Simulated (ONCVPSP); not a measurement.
LDA (Perdew-Wang 92) ONCV dataset for lanthanum (La), scalar-relativistic all-electron reference.

| Property | Result |
| --- | --- |
| Element | lanthanum |
| Generator | ONCVPSP 4.0.1 |
| Type | optimised norm-conserving Vanderbilt (ONCV) |
| Functional | LDA (Perdew-Wang 92) |
| Relativity | scalar-relativistic |
| Frozen core | [Kr] |
| Valence charge | 21 |
| Reference configuration | 4d10 4f1 5s2 5p6 6s2 |
| Partial waves | 5s+6s: rc 2.40 bohr, ncon 5, nbas 9, qcut 6.2 1/bohr, 2 projectors; 5p: rc 2.20 bohr, ncon 5, nbas 9, qcut 5.5 1/bohr, 1 projector; 4d: rc 1.05 bohr, ncon 3, nbas 8, qcut 12.8 1/bohr, 2 projectors, debl 0.3 Ha; 4f: rc 1.00 bohr, ncon 4, nbas 8, qcut 10.3 1/bohr, 3 projectors, debl 3.2 Ha |
| Local potential | polynomial inside 0.80 bohr (lpopt 5, dvloc0 4 Ha) |
| Core correction | Teter function, fcfact 3.25, rcfact 1.65 |

All-electron outer shells of the reference configuration (LDA (PZ), scalar-relativistic, ld1.x):

```json
{"shell": "4d", "level (eV)": "-97.48", "outermost node (bohr)": "0.32", "outermost maximum (bohr)": "0.68"}
{"shell": "5s", "level (eV)": "-36.04", "outermost node (bohr)": "0.78", "outermost maximum (bohr)": "1.43"}
{"shell": "5p", "level (eV)": "-20.10", "outermost node (bohr)": "0.83", "outermost maximum (bohr)": "1.62"}
{"shell": "6s", "level (eV)": "-3.51", "outermost node (bohr)": "1.90", "outermost maximum (bohr)": "3.93"}
{"shell": "4f", "level (eV)": "0.00", "outermost node (bohr)": "–", "outermost maximum (bohr)": "0.77"}
```

Does this generation succeed?

No. ONCVPSP 4.0.1 stopped with "sratom123: lschfb convergence ERROR n,l,iter= 4 3 4": the all-electron bound-state solver failed for one shell.

Time and hardware: the ONCVPSP run behind this lasted 0.06 s of wall time on one thread (processor not recorded).
